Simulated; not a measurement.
The numbers below are computed, except where a source is named.
Es3+, configuration [Hg] 5f10 6p5.5 6f0.5 (fractional occupations, a model configuration). Code: a radial shooting solver on a logarithmic mesh with Libxc functionals. Model: scalar-relativistic Kohn-Sham, exchange-only PBE, spin-unpolarised, spherical densities, finite nucleus; Fermi nuclear charge, rms radius 5.85 fm (estimated from 0.836 A^(1/3) + 0.57 fm).

Normalised radial functions P(r) = r R(r), r in bohr:

r               6p       5f
0.0008258   0.0023   0.0000
0.0009768   0.0029   0.0000
0.001146    0.0038   0.0000
0.001356    0.0049   0.0000
0.001591    0.0063   0.0000
0.001882    0.0082   0.0000
0.002209    0.0104   0.0000
0.002613    0.0135   0.0000
0.003067    0.0172   0.0000
0.003628    0.0222   0.0000
0.004257    0.0281   0.0000
0.004996    0.0355   0.0000
0.005909    0.0450   0.0000
0.006935    0.0561   0.0001
0.008203    0.0699   0.0001
0.009627    0.0854   0.0002
0.01139     0.1037   0.0003
0.01336     0.1227   0.0006
0.01581     0.1430   0.0011
0.01855     0.1609   0.0019
0.02195     0.1754   0.0034
0.02575     0.1812   0.0059
0.03046     0.1745   0.0101
0.03575     0.1512   0.0168
0.04195     0.1080   0.0274
0.04963     0.0404   0.0447
0.05824    -0.0410   0.0696
0.06889    -0.1326   0.1074
0.08085    -0.2071   0.1573
0.09564    -0.2467   0.2255
0.1122     -0.2252   0.3040
0.1328     -0.1292   0.3940
0.1558      0.0205   0.4746
0.1843      0.1958   0.5336
0.2163      0.3181   0.5424
0.2538      0.3364   0.4835
0.3002      0.2108   0.3344
0.3523     -0.0225   0.1118
0.4168     -0.2981  -0.1831
0.4891     -0.4767  -0.4817
0.5786     -0.4768  -0.7609
0.679      -0.2727  -0.9484
0.8032      0.0945  -1.0357
0.9425      0.4772  -1.0164
1.115       0.7927  -0.9127
1.308       0.9404  -0.7661
1.548       0.9227  -0.5939
1.816       0.7797  -0.4357
2.131       0.5763  -0.2985
2.521       0.3636  -0.1852
2.959       0.2030  -0.1077
3.5         0.0926  -0.0544
4.107       0.0361  -0.0247
4.859       0.0106  -0.0091
5.702       0.0026  -0.0029
6.745       0.0004  -0.0007
7.915       0.0001  -0.0001
9.363       0.0000  0.0000
10.99       0.0000  0.0000
13          0.0000  0.0000
15.25       0.0000  0.0000

6p: eigenvalue -54.370 eV, 4 radial nodes at r = 0.0539, 0.153, 0.348, 0.772 bohr, <r> = 1.56 bohr, 90 % of the charge inside 2.25 bohr. 5f: eigenvalue -36.297 eV, 1 radial node at r = 0.377 bohr, <r> = 1.08 bohr, 90 % of the charge inside 1.71 bohr.

The calculation behind this took 0.19 s of wall time on one thread (processor not recorded).
